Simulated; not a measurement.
Species: Ac VIII. Configuration: [Hg] 6p2 (the NIST ground configuration).

Calculated with a radial shooting solver on a logarithmic mesh with Libxc functionals: scalar-relativistic Kohn-Sham, r2SCAN, spin-polarised, spherical densities, finite nucleus; open shells are filled with parallel spins first (spin-orbit coupling, left out, can overturn this in heavy ions); meta-GGA in the generalised Kohn-Sham scheme; Fermi nuclear charge, rms radius 5.6697 fm.

Energy parts (hartree):
| part | energy |
|---|---|
| total | -25683.8588 |
| kinetic | 29786.1292 |
| electron-nucleus | -64415.2655 |
| Hartree | 9387.9361 |
| exchange-correlation | -442.6587 |

Orbitals (lengths in bohr, moments of r in powers of bohr; r(90%) holds 90 % of the orbital's charge):
orbital  occ.  eigenvalue (hartree)       <r^4>  r(90%)   <1/r>
1s up       1             -3939.336   2.336e-07  0.0265   115.7
1s down     1             -3939.330   2.336e-07  0.0265   115.7
2s up       1             -730.9525  0.00003248  0.0939   27.27
2s down     1             -730.9516  0.00003248  0.0939   27.27
2p up       3             -614.5057  0.00002868  0.0909   23.16
2p down     3             -614.5027  0.00002868  0.0909   23.16
3s up       1             -185.0035    0.001147   0.228   10.09
3s down     1             -185.0017    0.001147   0.228   10.09
3p up       3             -152.2651    0.001339   0.237   8.918
3p down     3             -152.2627    0.001339   0.237   8.918
3d up       5             -122.2661    0.001034   0.223   8.295
3d down     5             -122.2635    0.001034   0.223   8.295
4s up       1             -48.47401     0.02365   0.483   4.380
4s down     1             -48.46920     0.02365   0.483   4.380
4p up       3             -37.72269     0.03237   0.523   3.889
4p down     3             -37.71790     0.03235   0.523   3.889
4d up       5             -26.32652     0.04146   0.558   3.509
4d down     5             -26.32104     0.04143   0.558   3.509
4f up       7             -14.08770     0.05175   0.590   3.154
4f down     7             -14.08171     0.05170   0.589   3.154
5s up       1             -12.69699      0.4581    1.01   1.937
5s down     1             -12.68347      0.4590    1.01   1.936
5p up       3              -9.44654      0.7490    1.14   1.681
5p down     3              -9.43697      0.7454    1.14   1.680
5d up       5              -5.85727       1.584    1.38   1.385
5d down     5              -5.84133       1.532    1.37   1.391
6s up       1              -4.21573       8.935    2.12  0.8673
6s down     1              -4.10095       8.532    2.10  0.8851
6p up       2              -3.31398       15.45    2.43  0.7457
6p down     0              -3.17449       15.21    2.43  0.7537

The highest occupied level is 6p up at -90.178 eV. The spin density at the nucleus is -52.55 e/bohr^3 (1s -4.30, 2s 1.94, 3s 2.80, 4s 2.64, 5s 9.65, 6s -65.29). Summed over all electrons, <r^2> = 33.06 bohr^2, which gives a Langevin (diamagnetic) susceptibility term of -26.2 x 10^-6 cm^3/mol. Spin moment in Bohr magnetons: 2. For comparison, the ionisation energy in NIST's Atomic Spectra Database is 99 eV (theoretical). In exact Kohn-Sham theory the highest level is minus the ionisation energy, but local and semilocal functionals leave it too shallow, through self-interaction and a potential that decays too fast; potentials with the right tail come closer. The electron density at the nucleus is 5.308e+06 e/bohr^3 (large components only). The density falls to 0.001 e/bohr^3 at r = 3.07 bohr.

The calculation behind this took 0.35 s (wall time) on one thread (processor not recorded).
